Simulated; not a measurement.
# Two structures, one formula

Two isomers of CH₅AlBN, closed shell, relaxed at PBE0-D4/def2-TZVP (vibrations not checked).

A:

| atom | x (Å) | y (Å) | z (Å) |
| --- | --- | --- | --- |
| B1 | -0.9618 | 1.9340 | 0.5343 |
| Al2 | 0.4104 | 0.3780 | 0.1020 |
| C3 | -0.0863 | -1.4809 | -0.4102 |
| N4 | 0.7950 | -2.3719 | -0.6521 |
| H5 | -1.3874 | 2.6776 | -0.3058 |
| H6 | -1.3850 | 2.1379 | 1.6384 |
| H7 | 1.9956 | 0.5543 | 0.1496 |
| H8 | -1.1217 | -1.8354 | -0.5099 |
| H9 | 1.7412 | -1.9935 | -0.5463 |

B:

B1  (-0.160, 1.346, 0.886)
C2  (0.956, 0.793, -0.021)
N3  (-0.018, -0.032, -0.010)
Al4  (-0.459, -1.635, -0.738)
H5  (-0.911, 2.168, 0.438)
H6  (-0.065, 1.193, 2.073)
H7  (1.899, 0.701, -0.564)
H8  (-1.863, -2.245, -0.376)
H9  (0.622, -2.288, -1.688)
(Å)

Program: an electronic-structure code. Basis: def2-TZVPP. Cores are frozen in the correlated methods. B3LYP uses VWN-RPA correlation.

Question: Which structure is lower at CCSD(T), and by how much? (Judge from chemistry; the value comes from the calculation.)

Answer: Computed: B, by 1.276 eV (electronic energy, against the other). By their contacts, A is CH₅AlBN ([BH2][AlH][CH][NH]) and B is CH₅AlBN ([AlH2][N]1[BH2][CH]1).

All methods give the same order:

| method | E(B) − E(A) (eV) |
| --- | --- |
| PBE-D4 | -1.312 |
| r2SCAN-D4 | -1.391 |
| PBE0-D4 | -1.343 |
| B3LYP-D4 | -1.304 |
| wB97M-V | -1.390 |
| HF | -1.149 |
| MP2 | -1.474 |
| CCSD | -1.246 |
| CCSD(T) | -1.276 |

T1 diagnostic: at most 0.015. The restricted Hartree–Fock reference is unstable towards an unrestricted one at one or more of these structures.

Labels in which every atom is bracketed show which atoms are joined, not bond orders.

Wall times with 9 atoms in the input: PBE-D4/def2-TZVPP (2 runs), 0.85 to 2.2 s each; B3LYP-D4/def2-TZVPP (2 runs), 1.1 to 2.7 s each; PBE0-D4/def2-TZVPP (2 runs), 1.1 to 2.8 s each; r2SCAN-D4/def2-TZVPP (2 runs), 1.4 to 4.7 s each; wB97M-V/def2-TZVPP (2 runs), 3.1 to 9.5 s each; CCSD(T)/def2-TZVPP (2 runs), 20 to 58 s each. They ran on 2 threads of AMD EPYC 9R45 or Arm Neoverse V2. This isn't a like-for-like benchmark. The hosts were shared with other jobs. The program was a development build.
